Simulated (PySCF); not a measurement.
Run record: geometry optimisation, `S=Cc1ccccc1`.

Method: PBE0-D3(BJ)/def2-SVP geometry optimisation, gas phase (PySCF 2.14.0). Start geometry: GFN2-xTB. A driver script takes a list of jobs; this job's settings line and coordinates (Å) are shown.

Input:
```
{"job": {"xc": "PBE0", "basis": "def2-SVP", "d3": "d3bj", "grid": 1, "kind": "geom"}, "charge": 0, "multiplicity": 1}
S      3.333350    -1.080186     0.160362
C      2.249440    -0.052281    -0.486186
C      0.844712    -0.017669    -0.185550
C      0.023012     0.923418    -0.819440
C     -1.327860     0.969138    -0.542240
C     -1.881514     0.082408     0.369905
C     -1.078251    -0.854155     1.005308
C      0.271951    -0.907046     0.731983
H      2.603549     0.677510    -1.210540
H      0.457192     1.613823    -1.528442
H     -1.954615     1.697194    -1.035738
H     -2.938897     0.121333     0.585782
H     -1.511733    -1.543143     1.714704
H      0.908986    -1.630816     1.217925
```

Output:
```
step   0  E = -667.76365262  max force = 0.012676
step   1  E = -667.76541003  max force = 0.002816
step   2  E = -667.76516977  max force = 0.004515
step   3  E = -667.76541388  max force = 0.001734
step   4  E = -667.76544631  max force = 0.000341
step   5  E = -667.76544639  max force = 0.000266
optimisation converged
```

Energies in Eh; «max force» is the largest Cartesian gradient component in Eh/bohr.

Question: At which steps does the energy rise by more than 1e-5 Eh?

Answer: At step 2 (+0.24 mEh).

Question: Give the first gradient maximum in eV/Å.

Answer: With 1 Eh/bohr = 51.422 eV/Å, 0.652 eV/Å.

Main results: final energy -667.76545 Eh after 5 steps; dipole 3.10 D.

Question: Give the final coordinates.

Answer: 0.029 Å rms from the input after alignment:
```
atom  x, y, z in Å
S1     3.4413   -0.9650    0.0596
C2     2.3187    0.0408   -0.5478
C3     0.8932    0.0711   -0.2377
C4     0.0751    1.0177   -0.8775
C5    -1.2883    1.0738   -0.6064
C6    -1.8500    0.1840    0.3086
C7    -1.0466   -0.7628    0.9525
C8     0.3128   -0.8198    0.6822
H9     2.6256    0.8028   -1.2835
H10    0.5223    1.7125   -1.5939
H11   -1.9161    1.8128   -1.1091
H12   -2.9206    0.2263    0.5234
H13   -1.4903   -1.4581    1.6688
H14    0.9634   -1.5497    1.1707
```

Hardware: Intel Xeon Platinum 8488C, one thread, on a shared host. Cost: 42 s, 0.70 GiB resident at most.
Labels such as C1 count atoms from 1, the log's own numbers from 0.
